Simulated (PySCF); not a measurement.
NO, doublet, at a GFN2-xTB geometry.

PySCF was given this input:
```python
from pyscf import gto, scf, mp

mol = gto.Mole()
mol.atom = '''
    N    -0.00000000   -0.00000000   -0.61623737
    O     0.00000000    0.00000000    0.53920770
'''
mol.basis = 'def2-tzvpp'
mol.spin = 1
mol.verbose = 5
mol.build()

mf = scf.UHF(mol)
mf.kernel()

pt = mp.MP2(mf, frozen=2)
pt.kernel()
print('E(MP2) = %.10f' % pt.e_tot)
```

### Question
Predict the SCF-reference <S^2> from MP2/def2-TZVPP in PySCF.

### Answer
0.811

### Question
What is the computed SCF-reference dipole moment (MP2/def2-TZVPP)?

### Answer
0.26 D

### Question
Predict the number of basis functions from MP2/def2-TZVPP.

### Answer
62

### Question
Predict the MP2 correlation energy from MP2/def2-TZVPP.

### Answer
-0.3926 Eh

### Question
What SCF-reference Mulliken (on the basis functions themselves) charges in atom order does MP2/def2-TZVPP give?

### Answer
N1 0.20, O2 -0.20

These values belong to the state on which the SCF converged, which isn't shown to be the lowest.
